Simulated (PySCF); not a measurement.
Zero-point energy (kcal/mol) of eight boron compounds: PBE-D3(BJ) beside B3LYP-D3(BJ), computed with PySCF for isolated molecules in the bases named; differences from unrounded values. The eight are the first of their class met in an unordered collection, after screening for sound electronic states; none was chosen by its value. Each level has its own optimised geometry.

```
molecule                                           basis  B3LYP-D3(BJ)
----------------------------------------------  --------  ------------
C3H9BO2, SMILES COB(C)CO                        def2-SVP         78.33
C3H7BFN, SMILES C=C(C)B(N)F                     def2-SVP         65.47
C4H7BO, SMILES C#CB(O)CC                        def2-SVP         65.04
B(Cl)(Me)(NMe2) (C3H9BClN), SMILES CN(C)B(Cl)C  def2-SVP         78.53
C₃H₅BFN, SMILES [C@@H]1(C=CB1N)F                def2-SVP         51.71
C2H4BF2N, SMILES C/N=C/B(F)F                    def2-SVP         42.90
C4H8BN, SMILES CC1=CCB1N                        def2-SVP         73.41
C2H8BN3, SMILES NB1NCCN1                        def2-SVP         75.48
```

**Question.** Estimate the PBE-D3(BJ) values and say how PBE-D3(BJ) differs from B3LYP-D3(BJ) over the set. (Estimate from the structure and the level; the computed values follow.)

**Answer.** 
| molecule | PBE-D3(BJ) | difference |
|---|---|---|
| C3H9BO2, SMILES COB(C)CO | 76.16 | -2.17 |
| C3H7BFN, SMILES C=C(C)B(N)F | 63.74 | -1.73 |
| C4H7BO, SMILES C#CB(O)CC | 63.31 | -1.73 |
| B(Cl)(Me)(NMe2) (C3H9BClN), SMILES CN(C)B(Cl)C | 76.47 | -2.06 |
| C₃H₅BFN, SMILES [C@@H]1(C=CB1N)F | 50.29 | -1.42 |
| C2H4BF2N, SMILES C/N=C/B(F)F | 41.65 | -1.25 |
| C4H8BN, SMILES CC1=CCB1N | 71.53 | -1.88 |
| C2H8BN3, SMILES NB1NCCN1 | 73.51 | -1.97 |
PBE-D3(BJ) lies below B3LYP-D3(BJ) in 8 and above it in 0 of the eight; the mean signed difference is -1.78 and the largest -2.17 kcal/mol.
